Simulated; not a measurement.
Reactions of GeH7NOSi, SMILES `N[SiH2][GeH2][OH]`.

Program: an electronic-structure code. Geometries: PBE0-D4/def2-TZVP. ΔE: electronic, gas phase. CCSD(T)/CBS adds triple-zeta CCSD(T) − MP2 to the extrapolated MP2 energy (def2 sets, frozen cores). This one scheme is used for every species, atoms too. For atomizations the MP2-based limit and the directly extrapolated one differ by several kJ/mol either way, and by 10 to 25 for some Ge, Se and Sn compounds, so smaller differences from it don't rank the levels. DFT in def2-TZVPP. No spin–orbit coupling; open shells (•) take unrestricted orbitals. Spin–orbit coupling would lower the free atoms: a little for O, Si; clearly for Ge. Bonds to Ge are less sure, by a few kJ/mol each and by 10 to 20 or more in all where they break to atoms, as the def2 sets lack core-valence functions. Scalar relativity is left out up to krypton. One conformer a species, not always the lowest.

```tsv
reaction	PBE0-D4 (kJ/mol)	CCSD/CBS(def2) (kJ/mol)	CCSD(T)/CBS(def2) (kJ/mol)
`N[SiH2][GeH2][OH]` + `[AlH2][SH]` → `N[SiH2][S][AlH2]` + `[OH][GeH3]`	-60	-62	-63
`N[SiH2][GeH2][OH]` + H₂ → `[OH][GeH2][SiH3]` + NH₃	18	20	23
`N[SiH2][GeH2][OH]` + NH₃ → `N[SiH2][GeH2][NH2]` + H₂O	26	26	25
`N[SiH2][GeH2][OH]` + H₂O → `O[SiH2][GeH2][OH]` + NH₃	-31	-33	-32
`N[SiH2][GeH2][OH]` → Ge• + 7 H• + N• + O• + Si•	3410	3428	3474
`N[SiH2][GeH2][OH]` + H₂S → `N[SiH2][GeH2][SH]` + H₂O	-34	-28	-29
`N[SiH2][GeH2][OH]` + H₂ → `N[SiH3]` + `[OH][GeH3]`	0	-10	-5
`N[SiH2][GeH2][OH]` + `NC=O` → `O=C[NH][GeH2][OH]` + `N[SiH3]`	2	-13	-13
`N[SiH2][GeH2][OH]` → `[OH][GeH2]`• + `N[SiH2]`•	295	313	317
`N[SiH2][GeH2][OH]` + `N[SiH](O)O` → `N[SiH2]O[SiH](N)O` + `[OH][GeH3]`	-107	-119	-118
```

Largest T1 diagnostic: 0.016, for `NC=O`.

Wall-clock times of runs on species here (2 to 14 atoms): PBE0-D4/def2-TZVPP single point (19 runs), 0.05 to 5.5 s each on 2 to 4 threads, plus one NVIDIA H100 GPU for one of the runs; PBE0-D4/def2-TZVP vibrational analysis (17 runs), 0.15 s to 3.6 min each on 2 to 4 threads. They ran on various AMD EPYC, Arm Neoverse and Intel Xeon processors (where recorded). Some hosts and some GPUs were shared, so the times are rough. The program was a development build.
